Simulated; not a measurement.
Someone proposes this structure and relaxes it. [SbI3]+ (intended: bonds Sb1–I2, Sb1–I3, Sb1–I4), all coordinates scaled by 0.88.

```xyz
4

Sb     0.0006     0.0018     0.8753
I     -1.6462    -1.3244    -0.2922
I     -0.3237     2.0862    -0.2914
I      1.9693    -0.7636    -0.2918
```
Charge +1, spin multiplicity 2.

The numbers are results of PBE0/def2-TZVP with def2 ECPs, unrestricted as run, not measurements.

After 7 energy evaluations the energy has fallen by 179.7 kJ/mol and the intended bonds are there. The end point (C3v): minimum.

Final geometry:
```xyz
4

Sb     0.0000     0.0000     0.6759
I     -1.9416    -1.5619    -0.2252
I     -0.3818     2.4624    -0.2256
I      2.3234    -0.9005    -0.2253
```

Another start of this set ends 6.18 kJ/mol lower at this level (bonds 1 I–I, 3 I–Sb; Cs). At the end point <S²> = 0.76. Spin–orbit coupling is left out, which matters for heavy atoms. Bonds are judged by distance (1.2 times the sum of covalent radii, 1.32 for bridging hydrogen, 1.5 where pieces are held stiffly; atoms across a flat four-ring of two O, N, S or halogen bridges, and doubly bridged s-block atoms, are not joined).
